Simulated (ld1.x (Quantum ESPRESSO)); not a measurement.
**Pseudopotential generation for lawrencium: PAW, LDA (PZ), fully relativistic.**

ld1.x (Quantum ESPRESSO) 7.5 was run on this input:

```
&input
   title='Lr', zed=103., rel=2, dft='PZ', iswitch=3,
   config='[Rn] 5f14 6d0 7s2 7p1', rel_dist='average',
   nld=7, rlderiv=3.75, eminld=-7.0, emaxld=5.0, deld=0.02
 /
 &inputp
   pseudotype=3, lpaw=.true., tm=.true., lloc=-1, rcloc=1.80,
   nlcc=.true., new_core_ps=.true., rcore=0.55,
   which_augfun='GAUSS', rmatch_augfun=0.45,
   file_pseudopw='Lr.UPF', file_wfcaegen='ae.wfc', file_wfcncgen='nc.wfc', file_beta='beta', file_chi='chi', file_wfcusgen='us.wfc'
 /
8
6S  1  0   2.00   0.00  1.70  1.85  0.0
7S  2  0   2.00   0.00  1.70  1.85  0.0
6P  2  1   6.00   0.00  2.50  2.70  0.0
7P  3  1   1.00   0.00  2.50  2.70  0.0
6D  3  2   0.00   0.00  2.70  3.45  0.0
6D  3  2   0.00   1.85  2.70  3.45  0.0
5F  4  3  14.00   0.00  0.60  0.80  0.0
5F  4  3   0.00  -0.75  0.60  0.80  0.0
 &test
   configts(1)='5f14 6s2 6p6 6d0 7s2 7p1'
 /
```

Command:

```bash
ld1.x < Lr.in > Lr.out
```

The program printed (shortened: banner, matrices, multipoles, cross overlaps and the repeated all-electron block are left out):

```
[... start of the log left out ...]
     Wfc 6D LC norm =  0.99991606 SC norm =  0.00008393 missing  0.00000002
     Speed at rcutus      0.287 a.u.,  v/c =  0.002091,  (v/c)^2 =  0.00000437

     Wfc 6D LC norm =  0.99993157 SC norm =  0.00006660 missing  0.00000183
     Speed at rcutus      0.325 a.u.,  v/c =  0.002369,  (v/c)^2 =  0.00000561

     Wfc 5F LC norm =  0.99936188 SC norm =  0.00063812 missing  0.00000000
     Speed at rcutus      5.454 a.u.,  v/c =  0.039802,  (v/c)^2 =  0.00158417

     Wfc 5F LC norm =  0.99939737 SC norm =  0.00060262 missing  0.00000001
     Speed at rcutus      5.383 a.u.,  v/c =  0.039279,  (v/c)^2 =  0.00154284
      Wfc-us  6S rcutus= 1.850  Estimated cut-off energy=    16.23 Ry
      Wfc-us  7S rcutus= 1.850  Estimated cut-off energy=    32.36 Ry
      Wfc-us  6P rcutus= 2.692  Estimated cut-off energy=    12.48 Ry
      Wfc-us  6P rcutus= 2.692  Estimated cut-off energy=    11.97 Ry
      Wfc-us  7P rcutus= 2.692  Estimated cut-off energy=     9.61 Ry
      Wfc-us  7P rcutus= 2.692  Estimated cut-off energy=    22.34 Ry
      Wfc-us  6D rcutus= 3.457  Estimated cut-off energy=     9.76 Ry
      Wfc-us  6D rcutus= 3.457  Estimated cut-off energy=     9.67 Ry
      Wfc-us  6D rcutus= 3.457  Estimated cut-off energy=     9.58 Ry
      Wfc-us  6D rcutus= 3.457  Estimated cut-off energy=     9.33 Ry
      Wfc-us  5F rcutus= 0.791  Estimated cut-off energy=   244.54 Ry
      Wfc-us  5F rcutus= 0.791  Estimated cut-off energy=   243.92 Ry
      Wfc-us  5F rcutus= 0.791  Estimated cut-off energy=   245.28 Ry
      Wfc-us  5F rcutus= 0.791  Estimated cut-off energy=   244.28 Ry

     Required augmentation: GAUSS   radius:    0.450000
     Message from routine us2paw:
     GAUSS augmentation functions are ususally harder than BESSEL; use BESSEL instead unless you have discontinuity in local potential

 %%%%%%%%%%%%%%%%%%%%%%%%%%%%%%%%%%%%%%%%%%%%%%%%%%%%%%%%%%%%%%%%%%%%%%%%%%%%%%
     Error in routine new_paw_hamiltonian (1):
     negative rho
 %%%%%%%%%%%%%%%%%%%%%%%%%%%%%%%%%%%%%%%%%%%%%%%%%%%%%%%%%%%%%%%%%%%%%%%%%%%%%%

     stopping ...
```

The run stopped because the spherical valence density built from the smooth waves and the augmentation charge turned negative at some radius.

The run took about 0.23 s on one core of a shared server CPU.
